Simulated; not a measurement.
`[GeH3][SiH]1CS1` + `F[SiH](Cl)O[SiH3]` → `F[SiH](Cl)[O][GeH3]` + `[SiH3][SiH]1CS1`  (redistribution)

Gas-phase electronic energies from the program, PBE0-D4/def2-TZVP geometries. CCSD(T)/CBS adds triple-zeta CCSD(T) − MP2 to the extrapolated MP2 energy (def2 sets, frozen cores). DFT in def2-TZVPP. B3LYP here is the variant with VWN-RPA as its local correlation; programs differ in this. For Ge outer-core shells are correlated without core-valence functions, which leaves a few kJ/mol of doubt a bond. Scalar relativity is left out up to krypton. One conformer a species, not always the lowest.

```
         level  ΔE (kJ/mol)  difference from CCSD(T)/CBS
     r2SCAN-D4         74.1                         -3.8
       PBE0-D4         71.1                         -6.8
      B3LYP-D4         75.7                         -2.2
       ωB97X-V         70.8                         -7.1
        r2SCAN         74.2                         -3.7
          PBE0         71.6                         -6.3
         B3LYP         76.7                         -1.2
 HF/def2-TZVPP         78.8                          0.9
MP2/def2-TZVPP         77.2                         -0.7
 MP2/CBS(def2)         81.7                          3.8
   CCSD(T)/CBS         77.9                            0
```

Largest T1 diagnostic among the species: 0.013.

From PBE to PBE0 (25 % exact exchange), in def2-TZVPP and without D4, ΔE moves by +4.1 kJ/mol.

CCSD(T)/CBS has its own doubt, a few kJ/mol and more with outer-core shells, so smaller differences from it don't rank the levels.

Wall times of runs on species here (9 to 10 atoms): PBE0-D4/def2-TZVPP single point (4 runs), 2.8 to 4.5 s each; B3LYP-D4/def2-TZVPP single point (4 runs), 4.1 to 6.5 s each; PBE0-D4/def2-TZVP relaxation (4 runs), 25 to 85 s each; CCSD(T)/def2-TZVPP single point (4 runs), 99 s to 3.6 min each. They ran on 2 to 4 threads of various Arm Neoverse and Intel Xeon processors. The hosts were shared, so the times are rough. The program was a development build.
